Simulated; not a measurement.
All-electron atom: the mendelevium ion Md3+ in [Hg] 5f12 6p4 7p2 (not the ground configuration). All-electron calculation, scalar-relativistic Kohn-Sham, PW91, spin-polarised, spherical densities, point nucleus; open shells are filled with parallel spins first (spin-orbit coupling, left out, can overturn this in heavy ions). Program: a radial shooting solver on a logarithmic mesh with Libxc functionals.

Radial electron density D(r) = 4 pi r^2 rho(r):

r (bohr)  D(r) (e/bohr)   spin D(r)
0.001282          49.49   -0.000132
0.001505          58.62   -0.000125
0.001766          68.86  -0.0000960
0.002056          79.55  -0.0000330
0.002412          91.60   0.0000954
0.002831          104.1    0.000327
0.003322          116.6    0.000724
0.003867          127.8     0.00134
0.004538          138.1     0.00237
0.005326          145.9     0.00398
0.0062            150.2     0.00630
0.007276          151.1     0.00991
0.008538          148.1      0.0151
0.01002           142.3      0.0224
0.01166           135.8      0.0315
0.01369           131.0      0.0434
0.01606           131.2      0.0571
0.0187            138.6      0.0701
0.02195           154.1      0.0808
0.02575           174.8      0.0841
0.03022           194.0      0.0755
0.03518           204.0      0.0551
0.04129           200.6      0.0257
0.04845           185.2     0.00259
0.0564            168.6     0.00644
0.06619           161.9      0.0548
0.07768           172.7       0.146
0.09115           192.1       0.247
0.1061            200.2       0.316
0.1245            184.7       0.364
0.1461            153.1       0.452
0.1701            131.5       0.629
0.1996            133.6       0.839
0.2343            147.9       0.840
0.2749            145.7       0.497
0.3201            118.5      0.0905
0.3756            81.20      0.0804
0.4408            58.37       0.693
0.5131            53.58        1.47
0.6022            53.46        1.97
0.7067            47.86        2.15
0.8293            37.49        2.48
0.9654            27.82        3.06
1.133             19.87        3.50
1.329             13.55        3.25
1.548             8.500        2.40
1.816             4.462        1.41
2.131             2.122       0.856
2.501             1.227       0.800
2.912             1.044       0.920
3.417            0.8995       0.874
4.01             0.5916       0.588
4.668            0.2869       0.287
5.478           0.09470      0.0947
6.429           0.02173      0.0217
7.544          0.002933     0.00293
8.783         0.0002556    0.000256

D(r) has 5 maxima, at r = 0.00693, 0.0369, 0.104, 0.252, 0.565 bohr, and minima at 0.0148, 0.0651, 0.181, 0.517 bohr, inside which lie 1.82, 10.72, 30.27, 63.74 electrons.

Run time: the run behind this needed 0.46 s (wall time) on one thread (processor not recorded).
